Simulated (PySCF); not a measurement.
How PBE and PBE0 compare on the dipole moment of molecules with a metal or metalloid centre.

Values in D, from PySCF. Where two bases are given, the first is that of PBE. PBE0 is a level with its own limits.

```csv
system,basis,PBE,PBE0,PBE − PBE0
B(H)3(MeCN) singlet,def2-TZVP,6.91,7.32,-0.41
Sn(F)2(Br)(NH2) singlet,def2-TZVP,2.59,2.65,-0.06
Ge(Cl)(Br)2(OH) singlet,def2-TZVP,1.21,1.23,-0.03
Sn(Me)2(OH)2 singlet,def2-TZVP,2.86,3.03,-0.17
Be(I)(Me) singlet,def2-TZVP,0.88,0.99,-0.11
Sn(H)3(SMe) singlet,def2-TZVP,1.44,1.53,-0.09
Bi(H)3 singlet,def2-TZVP,1.12,1.12,0.00
C[Si](O)(O)CC[SiH3] singlet,def2-SVP,1.78,2.00,-0.22
Cd(Me)(SMe) singlet,def2-TZVP,1.90,1.99,-0.09
CB(C)N(C)[SiH3] singlet,def2-SVP,0.92,0.91,0.01
In(H)(Et)(OEt) singlet,def2-SVP,0.73,1.01,-0.28
C[SiH2][N](C)[GeH3] singlet,def2-TZVP,0.36,0.37,-0.01
Te(Me)(tBu) singlet,def2-SVP,1.34,1.41,-0.08
Mg(Me)(NH2) singlet,def2-TZVP,0.33,0.35,-0.02
Al(H)(Me)(SiH3) singlet,def2-TZVP,1.08,1.05,0.03
Ga(H)(OMe)(NH2) singlet,def2-TZVP,2.03,2.03,0.00
[OH][Al]([OH])[Ge]([Cl])([Cl])[Cl] singlet,def2-TZVP,5.47,5.65,-0.19
Al(F)(Vi)2 singlet,def2-TZVP,2.15,2.24,-0.10
Si(H)2(OH)(NH2) singlet,def2-TZVP,0.38,0.35,0.04
Sn(OMe)2(OEt)(NH2) singlet,def2-SVP,0.18,0.13,0.05
K(OtBu) singlet,def2-TZVP,7.22,7.62,-0.39
B(Et)2(OMe) singlet,def2-SVP,1.53,1.58,-0.05
Ga(GeH3)2(OMe) singlet,def2-TZVP,0.69,0.78,-0.09
[CH3][Al]([CH3])/[CH]=C/[SiH2]Cl singlet,def2-SVP,1.81,1.95,-0.13
```

What do these rows say about the size and sign of the difference from PBE0?

The mean difference from PBE0 is -0.10 D (median -0.08) and the mean absolute one 0.11 D (median 0.08); PBE lies above in 5 and below in 19 of 24 cases. It is closest for Bi(H)3 singlet (0.00), Ga(H)(OMe)(NH2) singlet (0.00), CB(C)N(C)[SiH3] singlet (0.01) and furthest off for B(H)3(MeCN) singlet (-0.41), K(OtBu) singlet (-0.39), In(H)(Et)(OEt) singlet (-0.28).
